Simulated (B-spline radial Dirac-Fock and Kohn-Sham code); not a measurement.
## Es⁹⁰⁺: scattering cross sections and density moments

System: Es⁹⁰⁺, [He] 2s2 2p5.

The computed values come from a radial B-spline solver: configuration-average Dirac-Fock orbitals.

```
Sum of ⟨r⟩                          : 0.3565 bohr
Sum of ⟨r²⟩                         : 0.01988 bohr²
Sum of ⟨1/r⟩                        : 500.80 per bohr
Langevin diamagnetic susceptibility : -0.0157 × 10⁻⁶ cm³/mol
Lamb shielding (α²/3)Σ⟨1/r⟩         : 8889 ppm
```

Coherent scattering is the Thomson cross section weighted by f₀², without anomalous dispersion; incoherent scattering is Klein-Nishina weighted by S. The Lamb formula is the non-relativistic shielding expression. Electron correlation is left out. A dash stands where the photon energy is too low for the impulse approximation behind that column.

```
hν (keV)  coherent (b)  incoherent (b)  incoherent per electron (b)
       1         53.88               –                            –
       5         53.74               –                            –
  8.0478         53.52               –                            –
      10         53.32               –                            –
 17.4793         52.19               –                            –
      20         51.68               –                            –
     200         10.23               –                            –
    1000        0.7165           1.742                        0.194
```
